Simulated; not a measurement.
Two structures of CH$_{6}$AlCl$_{2}$N, closed shell, reached by relaxing down either side of one saddle point (PBE0-D4/def2-TZVP). Energies are electronic, without zero-point energy. Program: an electronic-structure code. Basis: def2-TZVPP and def2-QZVPP. Cores are frozen in the correlated methods. Extrapolation: Hartree–Fock as exp(−7.88 √X), correlation as X^−2.97. First:

```json
{"atom": "Al1", "x (Å)": "-0.4619", "y (Å)": "-0.6187", "z (Å)": "-0.1512"}
{"atom": "C2", "x (Å)": "1.1614", "y (Å)": "-0.8614", "z (Å)": "0.8910"}
{"atom": "Cl3", "x (Å)": "-0.4929", "y (Å)": "-1.4124", "z (Å)": "-2.1372"}
{"atom": "Cl4", "x (Å)": "-2.3323", "y (Å)": "-0.7769", "z (Å)": "0.8744"}
{"atom": "H5", "x (Å)": "0.2034", "y (Å)": "1.9055", "z (Å)": "-0.2573"}
{"atom": "N6", "x (Å)": "-0.5630", "y (Å)": "1.3540", "z (Å)": "-0.6294"}
{"atom": "H7", "x (Å)": "2.0577", "y (Å)": "-0.5812", "z (Å)": "0.3288"}
{"atom": "H8", "x (Å)": "1.1458", "y (Å)": "-0.2813", "z (Å)": "1.8190"}
{"atom": "H9", "x (Å)": "1.2815", "y (Å)": "-1.9108", "z (Å)": "1.1753"}
{"atom": "H10", "x (Å)": "-0.5649", "y (Å)": "1.4486", "z (Å)": "-1.6412"}
{"atom": "H11", "x (Å)": "-1.4349", "y (Å)": "1.7346", "z (Å)": "-0.2721"}
```

Second:

| atom | x (Å) | y (Å) | z (Å) |
| --- | --- | --- | --- |
| Al1 | -1.1861 | -0.2917 | -0.7280 |
| C2 | 1.4425 | -0.5025 | 1.0207 |
| Cl3 | -0.2304 | -1.5620 | -2.0766 |
| Cl4 | -2.3646 | -1.0865 | 0.7987 |
| H5 | 1.0237 | 0.4225 | 0.6139 |
| N6 | -1.1492 | 1.4387 | -0.9822 |
| H7 | 2.1584 | -0.9178 | 0.3135 |
| H8 | 1.9383 | -0.2632 | 1.9612 |
| H9 | 0.6608 | -1.2378 | 1.2214 |
| H10 | -0.6563 | 1.8929 | -1.7328 |
| H11 | -1.6370 | 2.1074 | -0.4098 |

Question: Which bonds change from the first to the second?

Answer: CH₃AlCl₂ ([CH3][Al]([Cl])[Cl]) + NH₃ → AlNH₂Cl₂ ([NH2][Al]([Cl])[Cl]) + CH₄; bonds formed: C2–H5; dative contacts that become bonds: Al1–N6; bonds broken: Al1–C2, H5–N6.

Question: Give the saddle point's structure and its height above each. (To be estimated.)

Answer: The calculation gives: 164.7 kJ/mol above the first and 122.5 kJ/mol above the second (CCSD(T) at an estimated basis limit (MP2 extrapolated from triple and quadruple zeta, plus CCSD(T) − MP2 in triple zeta)).
| atom | x (Å) | y (Å) | z (Å) |
| --- | --- | --- | --- |
| Al1 | -0.7619 | -0.5574 | -0.3545 |
| C2 | 1.0606 | -0.4080 | 0.7329 |
| Cl3 | -0.4187 | -1.7196 | -2.0716 |
| Cl4 | -2.2988 | -1.0867 | 0.9786 |
| H5 | 0.4139 | 0.6854 | 0.1171 |
| N6 | -0.5728 | 1.2877 | -0.6157 |
| H7 | 2.0273 | -0.3420 | 0.2303 |
| H8 | 1.1303 | 0.0142 | 1.7371 |
| H9 | 0.8880 | -1.4854 | 0.8906 |
| H10 | -0.3033 | 1.6635 | -1.5150 |
| H11 | -1.1647 | 1.9481 | -0.1297 |

T1 diagnostic: at most 0.010. The start structure is not quite a true minimum (one mode of 74i cm⁻¹).

The step is the kind of exchange with an N–H group that builds nitride films in atomic layer and chemical vapour deposition.

Labels in which every atom is bracketed show which atoms are joined, not bond orders.

For scale, one of the runs: CCSD(T)/def2-TZVPP, 272 basis functions, launched by `dft run in.yaml --threads 8 --pin off --events-out ev --progress --plain --max-ram 19148MiB`. Hardware: 8 CPU threads of an Arm Neoverse V1, shared host. Wall time 120 s; peak host memory 6.7 GiB.
